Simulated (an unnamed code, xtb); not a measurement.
Relative energy of two structures of CH4GeNZn+

Structure I is a singlet given by its coordinates and structure II is a singlet given by its coordinates. Both are isolated ions in the gas phase, relaxed with PBE0-D3(BJ)/def2-SVP.

I (Å):

```xyz
8

C    -1.0925   -0.3393    0.7334
Ge   -2.6049    0.7033   -1.5788
N    -1.2464    0.1725   -0.6415
Zn    0.5027    0.2187   -1.4897
H    -0.4255    0.3117    1.3203
H    -2.0570   -0.3846    1.2575
H    -0.6696   -1.3562    0.7267
H     1.8833    0.2391   -2.1137
```

Close contacts (Å): C1–N3 1.48, Ge2–N3 1.73, N3–Zn4 1.94, C1–H5 1.10, C1–H6 1.10, C1–H7 1.10, Zn4–H8 1.52.

II (Å):

```csv
atom,x (Å),y (Å),z (Å)
C,-1.0272,-0.4911,0.0366
Ge,0.9853,-0.3846,-0.0575
N,-1.8093,0.5132,0.2878
Zn,0.8846,-1.5728,-2.2205
H,-2.7859,0.4015,0.5644
H,-1.4713,1.4743,0.2238
H,-1.5283,-1.4658,0.1367
H,0.9420,1.0305,-0.7704
```

Close contacts (Å): C1–Ge2 2.02, C1–N3 1.30, Ge2–Zn4 2.47, C1–H7 1.10, Ge2–H8 1.59, N3–H5 1.02, N3–H6 1.02.

Energies in hartree; the thermal terms are from PBE0-D3(BJ)/def2-SVP harmonic frequencies (ideal gas, rigid rotor, one conformer each, 298.15 K, 1 atm) and include the zero-point energy:

|  | I | II |
| --- | --- | --- |
| E, CCSD(T)/def2-SVP | −3947.902830 | −3947.881843 |
| E, MP2/def2-SVP | −3947.878595 | −3947.849820 |
| E, MP2/def2-TZVPP | −3949.041438 | −3949.015771 |
| zero-point energy | 0.049264 | 0.051757 |
| H(298 K) − E | 0.056766 | 0.058971 |
| G(298 K) − E | 0.016870 | 0.019468 |

Question: Correct the CCSD(T) difference for the basis set by the MP2 change, then work out ΔE, ΔE₀, ΔH and ΔG for I → II in kJ/mol (1 Eh = 2625.50 kJ/mol) and the equilibrium ratio [II]/[I].

Answer: 1. Differences II − I: CCSD(T) +0.020987, MP2 in the small set +0.028775, MP2 in the large set +0.025667 Eh.
2. ΔE = +0.020987 + (+0.025667 − (+0.028775)) = +0.017879 Eh = +46.94 kJ/mol.
3. ΔE₀ = ΔE + ΔZPE = +0.017879 + (+0.002493) Eh = +53.49 kJ/mol.
4. ΔH = ΔE + (+0.002205) Eh = +52.73 kJ/mol.
5. ΔG = ΔE + (+0.002598) Eh = +53.76 kJ/mol, so ΔS = (ΔH − ΔG)/T = −3.5 J/(mol K).
6. kT = 0.9442 mEh, so K = [II]/[I] = exp(−ΔG/kT) = exp(−21.69) ≈ 3.8 × 10^−10.

Structure I is favoured at this temperature. An error of 4 kJ/mol in ΔG would change K by a factor of 5. Mirror images and further conformers aren't counted.

Other levels gave ΔE = +82.7 (GFN2-xTB); +62.1 (HF/STO-3G, GFN2-xTB geometries); +46.6 (r2SCAN-D4/def2-SVP, GFN2-xTB geometries); +20.7 (PBE0-D3(BJ)/def2-SVP); +46.8 (HF/def2-SVP); +75.5 (MP2/def2-SVP); +55.1 (CCSD(T)/def2-SVP) kJ/mol. The correlated steps freeze 16 core orbitals; the filled d shell of Ge is correlated; the last core shell of Zn is correlated, in a basis made for valence electrons. Programs: unnamed code, xtb 6.7.1.

Wall times with 8 atoms in the input: unnamed code (12 runs), 1 to 67 s each. They ran on 2 threads of Intel Xeon 6975P-C (Granite Rapids). The times give a sense of scale. The hosts were shared, so the times are rough. The unnamed code was a development build.
